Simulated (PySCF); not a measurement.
Start geometry of difluoroiodomethane, `FC(F)I` from GFN2-xTB (Å):
```
atom  x, y, z in Å
F1    -0.5784   -0.8649   -0.9163
C2    -0.1802    0.0447   -0.0275
F3    -0.7200   -0.2780    1.1448
I4     2.0194    0.0169    0.0863
H5    -0.5072    1.0474   -0.3252
```

**Question.** What comes out of this run: PBE0-D3(BJ)/def2-SVP geometry optimisation, gas phase, def2 core potentials past Kr in PySCF 2.14.0?

**Answer.** 
```
atom  x, y, z in Å
F1     0.8890    1.0585    0.0106
C2     0.1578   -0.0397   -0.1229
F3     0.7863   -1.0542    0.4545
I4    -1.7811    0.2520    0.8172
H5    -0.0278   -0.2540   -1.1866
```

The energy falls by 1.6 kJ/mol over 7 energy and gradient evaluations, the largest force component goes from 0.0136 to 1.8e-04 Eh/bohr, and the atoms move by 0.022 Å rms after alignment. The bond that changes most is C2–I4 (ends: CHF2 carbon; iodine bonded to C), which shortens by 0.028 Å. Bonds longer at the end by more than 0.005 Å: 0 of 4; shorter: 2. Rotational constants go from 10360, 2008, 1739 to 10274, 2065, 1777 MHz. The orientation of the end geometry is arbitrary; only internal coordinates are fixed.

The run used 73 basis functions and 51 SCF cycles in all. The run took 28 s wall on an Arm Neoverse N1 with one thread, no GPU, shared host, and the process peaked at 0.32 GiB of memory.

Stationary, but not proved a minimum.
